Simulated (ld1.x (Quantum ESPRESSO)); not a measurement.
At (Z = 85) TM: all-electron and pseudo phase curves

At, norm-conserving Troullier–Martins (Kleinman–Bylander form), made with ld1.x (Quantum ESPRESSO) 7.5 (PBEsol, fully relativistic). Core [Xe] 4f14, reference 5d10 6s2 6p3 (charge +2). Waves: 6s (bound): rc 1.65 bohr; 6p (bound): rc 1.95 bohr; 5d (bound): rc 1.70 bohr. Local part: all-electron potential smoothed inside 1.90 bohr (lloc = -1). Core correction: a·sin(br)/r model core inside 0.75 bohr.

Open shells are filled in proportion to 2j + 1 (rel_dist='average').

The phase is arctan(r·u′/u) with u = r·R(r), unwrapped; energies in Ry, scanned from -6 to 5 Ry. A pole is an energy at which the radial function vanishes at the test radius. The pseudo phase is shifted by a multiple of π to meet the all-electron one at the reference energy, and phase errors are pseudo minus all-electron; the curves can meet again beyond the range given. Levels narrower than the energy grid can be missing from the lists of poles.

Task: For each channel, where are the poles, and over which energies does the pseudopotential scatter like the atom?

Result:

| channel | radius (bohr) | reference energy (Ry) | poles, all-electron | poles, pseudo | unbroken range about the reference energy with phases within 0.05 rad | phase error 1 Ry above the reference energy (rad) |
| --- | --- | --- | --- | --- | --- | --- |
| s | 2.15 | -2.73 | -0.38 | -3.16, -0.29 | -3.0 to 4.6 | +0.006 |
| p1/2 | 2.15 | -1.90 | 1.32 | 0.62, 3.82 | below 0.5 | -0.012 |
| p3/2 | 2.15 | -1.62 | 2.58 | 0.16, 3.98 | below -0.8 | -0.062 |
| d3/2 | 2.15 | -4.47 | -4.24 | -4.24 | below -0.2 | +0.002 |
| d5/2 | 2.15 | -4.18 | -3.90 | -3.90 | below 0.1 | +0.002 |

Note: ghost state, extra bound levels that the all-electron valence spectrum of the same l lacks: s at -43.1 eV. A true bound ghost makes a file unfit for plane-wave use.

Phases in the d3/2 channel:

```json
{"E (Ry)": "-6.00", "all-electron": "1.302", "pseudo": "1.303"}
{"E (Ry)": "-5.48", "all-electron": "1.247", "pseudo": "1.248"}
{"E (Ry)": "-4.96", "all-electron": "1.043", "pseudo": "1.045"}
{"E (Ry)": "-4.44", "all-electron": "-1.361", "pseudo": "-1.361"}
{"E (Ry)": "-3.92", "all-electron": "-1.681", "pseudo": "-1.680"}
{"E (Ry)": "-3.40", "all-electron": "-1.757", "pseudo": "-1.755"}
{"E (Ry)": "-2.88", "all-electron": "-1.804", "pseudo": "-1.801"}
{"E (Ry)": "-2.36", "all-electron": "-1.848", "pseudo": "-1.844"}
{"E (Ry)": "-1.84", "all-electron": "-1.898", "pseudo": "-1.891"}
{"E (Ry)": "-1.32", "all-electron": "-1.963", "pseudo": "-1.951"}
{"E (Ry)": "-0.80", "all-electron": "-2.058", "pseudo": "-2.036"}
{"E (Ry)": "-0.28", "all-electron": "-2.212", "pseudo": "-2.169"}
{"E (Ry)": "0.24", "all-electron": "-2.498", "pseudo": "-2.403"}
{"E (Ry)": "0.76", "all-electron": "-3.047", "pseudo": "-2.847"}
{"E (Ry)": "1.28", "all-electron": "-3.717", "pseudo": "-3.500"}
{"E (Ry)": "1.80", "all-electron": "-4.131", "pseudo": "-3.996"}
{"E (Ry)": "2.32", "all-electron": "-4.342", "pseudo": "-4.260"}
{"E (Ry)": "2.84", "all-electron": "-4.462", "pseudo": "-4.405"}
{"E (Ry)": "3.36", "all-electron": "-4.538", "pseudo": "-4.495"}
{"E (Ry)": "3.88", "all-electron": "-4.591", "pseudo": "-4.556"}
{"E (Ry)": "4.40", "all-electron": "-4.631", "pseudo": "-4.601"}
{"E (Ry)": "4.92", "all-electron": "-4.663", "pseudo": "-4.635"}
```

Run time: the calculation behind this took 4.8 s on one thread (processor not recorded).
